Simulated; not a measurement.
Values are calculated unless marked as measured or tabulated.
Species: Sb3+. Configuration: [Kr] 4d10 5s2 (the NIST ground configuration).

Level of theory: scalar-relativistic Kohn-Sham, PBEsol, spin-polarised, spherical densities, finite nucleus; Fermi nuclear charge, rms radius 4.6802 fm (a radial shooting solver on a logarithmic mesh with Libxc functionals).

Energy parts (hartree):
part                        energy
total                  -6476.65281
kinetic                 6773.11241
electron-nucleus      -15614.94238
Hartree                 2531.62477
exchange-correlation    -166.44761

Orbitals (lengths in bohr, moments of r in powers of bohr; <r^-3> diverges for s and p1/2):
orbital  occ.  eigenvalue (hartree)  <r^-3>      <r^4>     <r^2>      <r>
1s          2             -1114.171       -  3.129e-06  0.001095  0.02843
2s          2             -170.4834       -  0.0005405   0.01774   0.1227
2p          6             -153.1972    5034  0.0003892   0.01401   0.1071
3s          2             -34.29158       -    0.02383    0.1251   0.3307
3p          6             -28.65617   942.1    0.02513    0.1255   0.3289
3d         10             -20.04803   129.8    0.02253    0.1107   0.3055
4s          2              -6.54617       -     0.7410    0.7068   0.7905
4p          6              -4.81877   175.4      1.055    0.8277   0.8516
4d         10              -2.30659   17.20      2.624     1.225    1.020
5s          2              -1.43245       -      30.29     4.550    2.015
5p          0              -1.06081   21.24      57.12     6.205    2.350
5d          0              -0.60047   1.588      226.0     12.28    3.299

The highest occupied level is 5s at -38.979 eV. The electron density at the nucleus is 2.148e+05 e/bohr^3 (large components only). For comparison, the ionisation energy in NIST's Atomic Spectra Database is 43.80 eV (measured). In exact Kohn-Sham theory the highest level is minus the ionisation energy, but local and semilocal functionals leave it too shallow, through self-interaction and a potential that decays too fast; potentials with the right tail come closer.

The calculation behind this took 0.23 s on one thread (processor not recorded).
